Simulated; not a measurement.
GeH5NSSi, SMILES `S[SiH]1[NH][GeH2]1`. The species carries charge 0 and has multiplicity 1.

```tsv
atom	x (Å)	y (Å)	z (Å)
S1	-1.473	-1.542	1.359
Si2	-0.692	0.140	0.305
N3	0.945	0.487	0.517
Ge4	0.930	0.036	-1.319
H5	-2.722	-1.047	1.393
H6	-1.721	1.210	0.384
H7	1.611	0.760	1.219
H8	1.743	-1.236	-1.625
H9	1.380	1.192	-2.233
```

(1) List the harmonic frequencies (cm⁻¹, unscaled) at PBE0-D4/def2-TZVP. (An estimate is asked.)

(2) Is this a minimum?

(3) Give the ideal-gas thermochemistry at 298.15 K and 1 bar (rigid rotor, harmonic oscillator; point group C1, symmetry number 1).

(4) And at 400, 500, 600, 800 and 1000 K?

Answers

(1) The calculation gave: 103, 148, 214, 273, 371, 456, 477, 547, 592, 650, 697, 727, 824, 865, 925, 982, 2119, 2130, 2199, 2713, 3650.

(2) Yes, all 21 modes are real.

(3) Zero-point energy 129.6 kJ/mol; H(298) − E = 150.4 kJ/mol; entropy 349.4 J/(mol·K), of which translation 171.5, rotation 115.9, vibration 62.0; G(298) − E = 46.2 kJ/mol.

(4) 
| T (K) | H − E (kJ/mol) | S (J/mol/K) | G − E (kJ/mol) |
| --- | --- | --- | --- |
| 400 | 162.6 | 384.4 | 8.8 |
| 500 | 176.0 | 414.5 | -31.2 |
| 600 | 190.6 | 441.0 | -74.0 |
| 800 | 222.1 | 486.3 | -166.9 |
| 1000 | 256.0 | 524.0 | -268.0 |

Wall times of runs on this molecule (9 atoms): PBE0-D4/def2-TZVP relaxation, 40 s; PBE0-D4/def2-TZVP vibrational analysis, 1.9 min. They ran on 4 threads of virtual AMD Turin. The hosts were shared, and the program was a development build.
